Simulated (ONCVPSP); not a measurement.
## What one change does to a pseudopotential (U (Z = 92), ONCV)

- Element: U
- Generator: ONCVPSP 4.0.1
- Type: optimised norm-conserving Vanderbilt (ONCV)
- Functional: PBE
- Relativity: fully relativistic
- Frozen core: [Xe] 4f14 5d10
- Valence charge: 14
- Reference configuration: 5f3 6s2 6p6 6d1 7s2
- Partial waves: 6s+7s: rc 2.45 bohr, ncon 3, nbas 7, qcut 5.7 1/bohr, 2 projectors; 6p: rc 1.90 bohr, ncon 3, nbas 7, qcut 4.3 1/bohr, 2 projectors, debl 0.8 Ha; 6d: rc 2.60 bohr, ncon 3, nbas 6, qcut 3.4 1/bohr, 2 projectors, debl 0.6 Ha; 5f: rc 2.05 bohr, ncon 4, nbas 8, qcut 9.4 1/bohr, 1 projector
- Local potential: polynomial inside 1.85 bohr (lpopt 5, dvloc0 0 Ha)
- Core correction: polynomial model core, fcfact 0.2

Open shells are filled in proportion to 2j + 1.

All-electron outer shells of the reference configuration (PBE, scalar-relativistic, ld1.x):

| shell | level (eV) | outermost node (bohr) | outermost maximum (bohr) |
| --- | --- | --- | --- |
| 5d | -98.98 | 0.43 | 0.80 |
| 6s | -47.86 | 0.78 | 1.35 |
| 6p | -23.24 | 0.89 | 1.61 |
| 7s | -4.23 | 1.75 | 3.50 |
| 5f | -3.34 | 0.44 | 1.05 |
| 6d | -2.33 | 1.07 | 2.41 |

Change: d: qcut 2.1.

Cutoffs: the cutoffs (Ha) at which the residual kinetic energy of the hardest occupied pseudo-wave falls to 1 and 0.1 mHa per electron; they do not see the model core or the augmentation charge, which bear on the density cutoff. Errors are all-electron minus pseudo energies relative to the spin-unpolarised reference configuration.

Q: Predict the effect on cutoff, ghosts and configuration errors.

A: The potential gets neither clearly harder nor softer (31 Ha and 49 Ha → 31 Ha and 49 Ha); the f channel sets the loose cutoff, while the largest relative change is in d, which becomes harder; the errors of the 3 common tests hardly move; neither file shows a bound ghost.

| quantity | base | changed |
| --- | --- | --- |
| cutoff, loose | 31 Ha | 31 Ha |
| cutoff, tight | 49 Ha | 49 Ha |
| loose cutoff by channel | s 10 Ha, p 16 Ha, d 4.8 Ha, f 31 Ha | s 10 Ha, p 16 Ha, d 14 Ha, f 31 Ha |
| bound ghosts | none | none |
| GHOST(+) flags under 300 eV | s at 65.9 eV, p3/2 at 137.1 eV | s at 65.9 eV, p3/2 at 137.1 eV |
| tests with a reliable result | 3 of 4 | 3 of 4 |
| error for 5f3 6s2 6p6 6d1 7s1, meV [ΔE 6.72 eV] | -0.4 | -0.3 |
| error for 5f3 6s2 6p6 6d1 7s0, meV [ΔE 18.76 eV] | -3.0 | -2.6 |
| error for 5f4 6s2 6p6 6d1 7s0, meV [ΔE 8.14 eV] | +26 | +25 |
| s: phases at 2.49 bohr within 0.05 rad from the reference energy up to (Ha; the scan ends near 5) | 2.3 | 2.3 |
| p3/2: phases at 1.93 bohr within 0.05 rad from the reference energy up to (Ha; the scan ends near 5) | 3.2 | 3.2 |
| p1/2: phases at 1.93 bohr within 0.05 rad from the reference energy up to (Ha; the scan ends near 5) | 2.8 | 2.8 |
| d5/2: phases at 2.64 bohr within 0.05 rad from the reference energy up to (Ha; the scan ends near 5) | 2.1 | 2.1 |
| d3/2: phases at 2.64 bohr within 0.05 rad from the reference energy up to (Ha; the scan ends near 5) | 2.1 | 2.1 |
| f7/2: phases at 2.08 bohr within 0.05 rad from the reference energy up to (Ha; the scan ends near 5) | 1.1 | 1.1 |
| f5/2: phases at 2.08 bohr within 0.05 rad from the reference energy up to (Ha; the scan ends near 5) | 1.0 | 1.0 |
| rms error of d²Exc/dni dnj with the model core, mHa | 2.62 | 2.62 |

The phases are scanned on a grid, which can step over a narrow ghost, so a range of agreement may be shorter than given.

Two timed runs behind this took 12 s of wall time each, on one thread (processor not recorded).
